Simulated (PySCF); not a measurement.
From one molecule to another.

First species: C₄H₅F₃N₂.
SMILES: `C=N/N=C(/C)C(F)(F)F`

Second species: C₃H₁₁NOSi₂.
SMILES: `C=C[Si@H](O)[SiH2]NC`

Levels: CAM-B3LYP/def2-SVPD for dipole moment, HOMO energy, LUMO energy, HOMO–LUMO gap, static isotropic polarisability and electronic spatial extent ⟨r²⟩ about the centre of nuclear charge; TDDFT CAM-B3LYP/def2-SVPD for lowest singlet excitation; TDA CAM-B3LYP/def2-SVPD for lowest triplet excitation (Tamm–Dancoff); GFN2-xTB for rotational constant A and rotational constant C. Geometries: GFN2-xTB. All species are isolated and taken at one optimised geometry, non-relativistic unless stated; the electronic structure was computed with PySCF and density fitting.

The conformers computed, where there is a choice (atom-mapped SMILES and torsion angles):
- `[CH2:1]=[N:2]/[N:3]=[C:4](/[CH3:5])[C:6]([F:7])([F:8])[F:9]`: C1–N2–N3–C4 106°, N3–C4–C6–F7 -5°
- `[CH2:1]=[CH:2][Si@H:3]([OH:4])[SiH2:5][NH:6][CH3:7]`: C1–C2–Si3–O4 -152°, C2–Si3–Si5–N6 -49°, Si3–Si5–N6–C7 179°, H–O4–Si3–C2 -58°

Values for the first species:

* Dipole moment: 1.75 D
* HOMO energy: -8.68 eV
* LUMO energy: 0.05 eV
* HOMO–LUMO gap: 8.73 eV
* Lowest singlet excitation: 4.85 eV
* Lowest triplet excitation (Tamm–Dancoff): 3.67 eV
* Static isotropic polarisability: 73.5 au
* Electronic spatial extent ⟨r²⟩ about the centre of nuclear charge: 1149 bohr²
* Rotational constant A: 2.465 GHz
* Rotational constant C: 1.030 GHz

Q: Estimate the same properties for the second species, and the change in each.

A: 
```json
{"property": "dipole moment", "first": "1.75 D", "second": "1.71 D", "second less first": "-0.04 D"}
{"property": "HOMO energy", "first": "-8.68 eV", "second": "-8.08 eV", "second less first": "+0.60 eV"}
{"property": "LUMO energy", "first": "0.05 eV", "second": "0.35 eV", "second less first": "+0.30 eV"}
{"property": "HOMO–LUMO gap", "first": "8.73 eV", "second": "8.43 eV", "second less first": "-0.30 eV"}
{"property": "lowest singlet excitation", "first": "4.85 eV", "second": "5.32 eV", "second less first": "+0.47 eV"}
{"property": "lowest triplet excitation (Tamm–Dancoff)", "first": "3.67 eV", "second": "4.24 eV", "second less first": "+0.57 eV"}
{"property": "static isotropic polarisability", "first": "73.5 au", "second": "102.4 au", "second less first": "+28.9 au"}
{"property": "electronic spatial extent ⟨r²⟩ about the centre of nuclear charge", "first": "1149 bohr²", "second": "1540 bohr²", "second less first": "+391 bohr²"}
{"property": "rotational constant A", "first": "2.465 GHz", "second": "2.314 GHz", "second less first": "-0.151 GHz"}
{"property": "rotational constant C", "first": "1.030 GHz", "second": "0.769 GHz", "second less first": "-0.261 GHz"}
```

On the first: The principal polarisabilities are 53.2, 58.0 and 109.3 au; their mean is the isotropic value. The 8 singlets span 4.85 to 8.22 eV, and their oscillator strengths add up to 0.93.

On the second: In wavenumbers S1 is 42900 cm⁻¹ (1 eV = 8065.54 cm⁻¹). No computed singlet falls in the visible range (750 to 380 nm, 1.65 to 3.26 eV); S1 lies 2.06 eV above its blue end.

Run times: of two timed runs behind this (TDDFT CAM-B3LYP/def2-SVPD; inputs of 14 to 18 atoms), the shorter took 1.7 min of wall time and the longer 2.3 min, on one thread of Arm Neoverse N1 (where recorded). Some hosts were shared, so the times are rough.
